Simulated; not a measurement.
Reactions of `CC(I)=CO`.

Computed with an electronic-structure code on PBE0-D4/def2-TZVP structures; ΔE is electronic, products minus reactants. CCSD(T)/CBS is the MP2 limit (def2-TZVPP, def2-QZVPP) plus CCSD(T) − MP2 in def2-TZVPP, frozen cores. This one scheme is used for every species, atoms too. For atomizations the MP2-based limit and the directly extrapolated one differ by several kJ/mol either way, and by 10 to 25 for some Ge, Se and Sn compounds, so smaller differences from it don't rank the levels. Double bonds are as drawn, so ΔE can hold a change between cis and trans. Functionals use def2-TZVPP. B3LYP here is the variant with VWN-RPA as its local correlation; programs differ in this. No spin–orbit coupling; open shells (•) take unrestricted orbitals. Spin–orbit coupling would lower the free atoms: a little for C, O; strongly for I. Elements past krypton have def2 core potentials. For Ge, I outer-core shells are correlated without core-valence functions, so the limit isn't a true one: a few kJ/mol of doubt a bond, and 10 to 20 or more in all where bonds break to atoms. Scalar relativity is left out up to krypton. Each species was taken in one conformer, which may not be the lowest.

```tsv
reaction	PBE-D4 (kJ/mol)	HF/CBS(def2) (kJ/mol)	CCSD/CBS(def2) (kJ/mol)	B3LYP-D4 (kJ/mol)
`C/C(I)=C/O` → 3 C• + 5 H• + I• + O•	3994	2732	3794	3856
`C/C(I)=C/O` + H₂ → `C=C(C)I` + H₂O	-55	-92	-83	-66
`C/C(I)=C/O` → `O/C=C/CI`	11	-3	10	6
`C/C(I)=C/O` + H₂ → `O/C=C\I` + CH₄	-52	-80	-59	-58
`C/C(I)=C/O` + HCl → `C/C(Cl)=C\O` + HI	31	19	35	30
`C/C(I)=C/O` + H–F → `O/C=C(/F)I` + CH₄	59	61	80	60
`C/C(I)=C/O` + H–F → `C/C(I)=C\F` + H₂O	32	15	27	26
`C/C(I)=C/O` + `[CH3][GeH2][CH3]` → `C[CH2][GeH2][CH3]` + `O/C=C\I`	24	18	21	23
`C/C(I)=C/O` + H₂S → `C/C(S)=C/O` + HI	11	3	13	10
`C/C(I)=C/O` → `[CH2]` (triplet) + `O/C=C\I`	455	294	436	440
```

(1) Give the CCSD(T)/CBS values in the same order. (Estimate.)

Largest T1 diagnostic: 0.012, for `C/C(S)=C/O`.

## Answers

(1) Computed: 3869, -77, 12, -54, 38, 81, 30, 22, 15, 449 kJ/mol.

Wall-clock times of runs on species here (2 to 14 atoms): PBE-D4/def2-TZVPP single point (18 runs), 0.1 to 3.9 s each on 2 to 4 threads; B3LYP-D4/def2-TZVPP single point (18 runs), 0.1 to 9 s each on 2 to 4 threads; MP2/def2-QZVPP single point (9 runs), 9 to 33 s each on 2 to 4 threads; CCSD(T)/def2-TZVPP single point (18 runs), 0.1 s to 5.7 min each on 2 to 4 threads, plus one NVIDIA H100 GPU for one of the runs. They ran on various AMD EPYC, Arm Neoverse and Intel Xeon processors (where recorded). Some hosts and some GPUs were shared with other jobs. The program was a development build.
